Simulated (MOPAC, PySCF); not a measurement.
C$_{3}$H$_{3}$NO, SMILES `O=C(C)C#N`, neutral singlet in the gas phase. 

Cartesian coordinates (Å):
SMILES: C(#N)C(C)=O
```xyz
8

C     -0.9231    -0.3165    -0.0552
C      0.3193     0.4421    -0.4138
O      0.4334     1.1984    -1.3416
C      1.4731     0.2020     0.4831
N      2.3566     0.0011     1.1921
H     -1.2318    -0.0581     0.9608
H     -1.7135    -0.0800    -0.7633
H     -0.7141    -1.3892    -0.0620
```
Charge 0, spin multiplicity 1.

All levels are single points at this geometry (B3LYP-D3(BJ)/def2-TZVP); Pople sets use spherical d functions. Orbital energies aren't observables, and empty levels follow the basis.

B3LYP/6-31G* in PySCF gives HOMO (eV) = -8.19.

Q: Estimate the HOMO (eV) from each of these levels: B3LYP-D3(BJ)/def2-TZVP in PySCF; PBE-D3(BJ)/def2-TZVP in PySCF; AM1 in MOPAC; PM3 in MOPAC; PM6 in MOPAC.

A: 
| level | HOMO (eV) |
|---|---|
| B3LYP-D3(BJ)/def2-TZVP in PySCF | -8.55 |
| PBE-D3(BJ)/def2-TZVP in PySCF | -7.07 |
| AM1 in MOPAC | -11.78 |
| PM3 in MOPAC | -11.93 |
| PM6 in MOPAC | -11.31 |
